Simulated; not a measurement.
Isolated molecules relaxed with PBE0-D4/def2-TZVP; ΔE leaves out vibrations. CCSD(T)/CBS adds triple-zeta CCSD(T) − MP2 to the extrapolated MP2 energy (def2 sets, frozen cores). DFT in def2-TZVPP. B3LYP here is the variant with VWN-RPA as its local correlation; programs differ in this. def2 core potentials past Kr. For In outer-core shells are correlated without core-valence functions, which leaves a few kJ/mol of doubt a bond. Each species was taken in one conformer, which may not be the lowest.

Consider the substitution at a C–C bond: `CC(C)[O][InH2]` + `CO[Si]O` → `CO[Si]OC` + `CC[O][InH2]`.

| level | ΔE (kJ/mol) |
| --- | --- |
| B3LYP-D4 | 76.1 |
| CCSD/def2-SVP | 86.3 |

**Question.** What does CCSD(T)/CBS give? (Best estimate.)

**Answer.** The calculation gave: +91.3 kJ/mol. The listed levels differ from it by -15.2, -5.0 kJ/mol.

Largest T1 diagnostic among the species: 0.016.

In def2-TZVPP, CCSD(T) changes the Hartree–Fock value by +12.8 kJ/mol (the triples alone add +1.1 kJ/mol) and MP2 changes it by +18.6 kJ/mol. From PBE to PBE0 (25 % exact exchange), in def2-TZVPP and without D4, ΔE moves by +3.2 kJ/mol.

CCSD(T)/CBS has its own doubt, a few kJ/mol and more with outer-core shells, so smaller differences from it don't rank the levels.

Wall times of runs on species here: PBE0-D4/def2-TZVP vibrational analysis (4 runs), 85 s to 5.3 min each. They ran on 2 to 4 threads of AMD EPYC 7R13 (where recorded), plus one NVIDIA H100 GPU for one of the runs. Some shared hosts and GPUs; development build.
